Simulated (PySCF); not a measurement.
## Simulated absorption spectrum

C5H9FS.
Structure used (GFN2-xTB), in Å, numbered top down from 1:
```
atom  x, y, z in Å
C1    -1.3997   -0.6616   -0.5936
C2    -0.5808   -0.1064    0.5675
C3    -0.4300    1.4068    0.4646
S4     0.9551    1.7228   -0.6889
C5     1.6174    0.0287   -0.5446
F6     1.4573   -0.6486   -1.7283
C7     0.8495   -0.6544    0.5769
H8    -2.4161   -0.2761   -0.5547
H9    -1.4401   -1.7470   -0.5446
H10   -0.9608   -0.3773   -1.5462
H11   -1.0781   -0.3573    1.5102
H12   -0.1660    1.8543    1.4234
H13   -1.3176    1.8946    0.0686
H14    2.6970    0.0819   -0.3763
H15    0.8715   -1.7344    0.4291
H16    1.3336   -0.4171    1.5254
```

Computed with PySCF, TDDFT B3LYP/def2-SVPD, vertical, gas phase, core orbitals frozen in the response.

Computed states:

| state | E (eV) | f |
| --- | --- | --- |
| S1 | 5.38 | 0.0011 |
| S2 | 5.86 | 0.016 |
| S3 | 6.50 | 0.019 |
| S4 | 6.69 | 0.012 |
| S5 | 7.03 | 0.0078 |
| S6 | 7.10 | 0.015 |
| S7 | 7.29 | 0.012 |
| S8 | 7.61 | 0.0084 |

Broadening: Gaussians 0.4 eV wide at half height, area fixed by f = 4.319×10⁻⁹ ∫ε dν̃. The width is an assumption, not a result. The curve ends short of the highest state used, and states not computed would add to its high-energy end.

Problem. Give the broadened spectrum and its maxima.

Solution. 
| λ (nm) | ε (L mol⁻¹ cm⁻¹) |
| --- | --- |
| 177.0 | 1781 |
| 178.9 | 1533 |
| 180.8 | 1387 |
| 182.7 | 1411 |
| 184.6 | 1565 |
| 186.6 | 1746 |
| 188.5 | 1822 |
| 190.4 | 1739 |
| 192.3 | 1504 |
| 194.2 | 1175 |
| 196.2 | 823 |
| 198.1 | 564 |
| 200.0 | 424 |
| 201.9 | 412 |
| 203.8 | 511 |
| 205.8 | 687 |
| 207.7 | 866 |
| 209.6 | 999 |
| 211.5 | 1048 |
| 213.4 | 1001 |
| 215.4 | 868 |
| 217.3 | 697 |
| 219.2 | 522 |
| 221.1 | 371 |
| 223.0 | 257 |
| 225.0 | 177 |
| 226.9 | 132 |
| 228.8 | 106 |
| 230.7 | 90 |
| 232.6 | 79 |
| 234.6 | 67 |
| 236.5 | 55 |
| 238.4 | 43 |
| 240.3 | 32 |
| 242.2 | 23 |
| 244.1 | 16 |
| 246.1 | 10 |
| 248.0 | 6 |
| 249.9 | 4 |
| 251.8 | 2 |
| 253.7 | 1 |
| 255.7 | 1 |
| 257.6 | 0 |
| 259.5 | 0 |

Maxima: 212 nm (5.86 eV), ε about 1000, made up of S2 (100%); 189 nm (6.58 eV), ε about 1800, made up of S3 (62%) and S4 (37%) (ε in L mol⁻¹ cm⁻¹; maxima over ε = 5, shares over 10%). At its high-energy end, 7.01 eV, the curve is still rising (ε about 1800, from S5, S6 and S7).

Problem. On this curve, what absorbance would a 10⁻³ mol/L sample give at 248 nm over a 1 cm path?

Solution. 248 nm is 4.999 eV, where ε is about 6.2 L mol⁻¹ cm⁻¹, so A = ε c l ≈ 0.0062 (Beer–Lambert, with the gas-phase spectrum and the assumed width).

Problem. What would ε be at 6.58 eV, the highest of these maxima, with half the width (0.2 eV)?

Solution. About 2300 L mol⁻¹ cm⁻¹ against 1820, a factor of about 1.3; a lone state at its own centre would give exactly 2.

Problem. Coming from long wavelengths, where does ε first pass 100 L mol⁻¹ cm⁻¹?

Solution. At about 229 nm (5.40 eV), 0.03 eV above S1.

One conformer stands for the species.

Run time: the TDDFT B3LYP/def2-SVPD run behind this (16 atoms in its input) needed 66 s of wall time on one thread (processor not recorded).
